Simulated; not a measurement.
Q: The mean radii <r> (bohr) of the occupied orbitals of an atom or ion are listed with their occupations. All-electron calculation, scalar-relativistic Kohn-Sham, exchange-only PBE, spin-polarised, spherical densities, point nucleus. Program: a radial shooting solver on a logarithmic mesh with Libxc functionals.

| orbital | occ. | <r> |
|---|---|---|
| 1s up | 1 | 0.009176 |
| 1s down | 1 | 0.009176 |
| 2s up | 1 | 0.03870 |
| 2s down | 1 | 0.03870 |
| 2p up | 3 | 0.04013 |
| 2p down | 3 | 0.04013 |
| 3s up | 1 | 0.1017 |
| 3s down | 1 | 0.1017 |
| 3p up | 3 | 0.1132 |
| 3p down | 3 | 0.1132 |
| 3d up | 5 | 0.1048 |
| 3d down | 5 | 0.1048 |
| 4s up | 1 | 0.2171 |
| 4s down | 1 | 0.2171 |
| 4p up | 3 | 0.2479 |
| 4p down | 3 | 0.2479 |
| 4d up | 5 | 0.2563 |
| 4d down | 5 | 0.2563 |
| 4f up | 7 | 0.2425 |
| 4f down | 7 | 0.2425 |
| 5s up | 1 | 0.4266 |
| 5s down | 1 | 0.4266 |
| 5p up | 3 | 0.5006 |
| 5p down | 3 | 0.5005 |
| 5d up | 5 | 0.5625 |
| 5d down | 5 | 0.5625 |
| 6s up | 1 | 0.8557 |
| 6s down | 1 | 0.8558 |
| 5f up | 7 | 0.6561 |
| 5f down | 7 | 0.6561 |
| 6p up | 3 | 1.078 |
| 6p down | 3 | 1.077 |
| 6d up | 5 | 1.465 |
| 6d down | 5 | 1.456 |
| 7s up | 1 | 2.002 |
| 7s down | 1 | 1.985 |
| 7p up | 1 | 2.908 |
| 6f up | 2 | 10.05 |

Name the element and its charge. Open shells, if any, are filled with parallel spins first.

A: Z = 115, moscovium, charge 0: Mc in [Rn] 5f14 6d10 7s2 7p1 6f2. The 1s radius gives Z: for a bare nucleus <r> = (2 gamma + 1)/(2Z) with gamma = sqrt(1 - (Z/c)^2), 0.009077 bohr for Z = 115, and screening makes it slightly larger (0.009176 here). The occupations add up to 115, and the charge is Z minus that.

The run behind this needed 0.56 s of wall time on one thread (processor not recorded).
